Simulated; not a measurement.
Reactions of `Cl[SiH2][O][SnH3]`.

Computed with an electronic-structure code on PBE0-D4/def2-TZVP structures; ΔE is electronic, products minus reactants. CCSD(T)/CBS adds triple-zeta CCSD(T) − MP2 to the extrapolated MP2 energy (def2 sets, frozen cores). This one scheme is used for every species. Functionals use def2-TZVPP. B3LYP here is the variant with VWN-RPA as its local correlation; programs differ in this. Elements past krypton have def2 core potentials. For Sn outer-core shells are correlated without core-valence functions, which leaves a few kJ/mol of doubt a bond. One conformer a species, not always the lowest.

```csv
reaction,B3LYP-D4 (kcal/mol),CCSD(T)/CBS(def2) (kcal/mol)
`Cl[SiH2][O][SnH3]` + `NC[SiH3]` → `[SiH3]CN[SiH2]Cl` + `[OH][SnH3]`,14.8,15.6
`Cl[SiH2][O][SnH3]` + `BNC` → `BN(C)[SiH2]Cl` + `[OH][SnH3]`,20.3,19.8
`Cl[SiH2][O][SnH3]` + `[NH2][AlH2]` → `[AlH2][NH][SiH2]Cl` + `[OH][SnH3]`,14.8,14.8
`Cl[SiH2][O][SnH3]` + `CCCCS` → `SC[CH2][SnH3]` + `CCO[SiH2]Cl`,24.7,26.3
`Cl[SiH2][O][SnH3]` + `CC(N)=O` → `CC(=O)N[SiH2]Cl` + `[OH][SnH3]`,17.0,16.0
`Cl[SiH2][O][SnH3]` + H₂ → `[SiH3]Cl` + `[OH][SnH3]`,27.0,27.5
```

Largest T1 diagnostic: 0.014, for `CC(N)=O`.

Wall-clock times of runs on species here: PBE0-D4/def2-TZVP vibrational analysis (11 runs), 0.15 s to 5.1 min each. They ran on 2 to 4 threads of various Arm Neoverse and Intel Xeon processors (where recorded). Some shared hosts; development build.
